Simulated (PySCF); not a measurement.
The geometry has D5d symmetry (within 0.05 Å) and had no frequency check at the DFT level, so a distortion to lower symmetry isn't ruled out.

```xyz
28

C     -0.7403     1.1863     0.6688
B      0.5360     1.5454    -0.4173
B     -0.5362    -1.5455     0.4173
B      1.0186    -0.9030     0.9986
B     -1.0188     0.9029    -0.9985
B      0.8572     0.8420     1.1859
B     -0.4993    -0.2353     1.5956
C      0.7402    -1.1864    -0.6688
B     -0.8574    -0.8420    -1.1858
B      0.4991     0.2352    -1.5955
B      1.6586     0.1975    -0.2455
B     -1.6587    -0.1976     0.2455
C     -1.4270     2.2874     1.2895
C     -2.0040     3.2124     1.8116
H     -2.5166     4.0350     2.2756
H      0.8293     2.6826    -0.6374
H     -0.8295    -2.6826     0.6374
H      1.7645    -1.6109     1.6071
H     -1.7646     1.6108    -1.6071
H      1.3651     1.5091     2.0372
H     -0.8979    -0.2882     2.7207
C      1.4270    -2.2874    -1.2895
C      2.0047    -3.2119    -1.8116
H      2.5174    -4.0343    -2.2758
H     -1.3652    -1.5092    -2.0372
H      0.8978     0.2881    -2.7207
H      2.8321     0.2253    -0.4683
H     -2.8323    -0.2253     0.4684
```

Charge 0, multiplicity 1.

Task: Give the Mulliken and meta-Löwdin atomic charges from PBE-D3(BJ)/def2-SVP // PBE0-D3(BJ)/def2-SVP in PySCF 2.14.0.

Result: 
```
atom  Mulliken (e)  meta-Löwdin (e)
----  ------------  ---------------
C1           -0.23             0.06
B2            0.09            -0.07
B3            0.09            -0.07
B4            0.09            -0.07
B5            0.09            -0.07
B6            0.09            -0.07
B7            0.09            -0.07
C8           -0.23             0.06
B9            0.09            -0.07
B10           0.09            -0.07
B11           0.09            -0.07
B12           0.09            -0.07
C13           0.57            -0.02
C14          -0.57            -0.15
H15           0.02             0.16
H16          -0.04             0.06
H17          -0.04             0.06
H18          -0.04             0.06
H19          -0.04             0.06
H20          -0.04             0.06
H21          -0.04             0.06
C22           0.57            -0.02
C23          -0.57            -0.15
H24           0.02             0.16
H25          -0.04             0.06
H26          -0.04             0.06
H27          -0.04             0.06
H28          -0.04             0.06
```
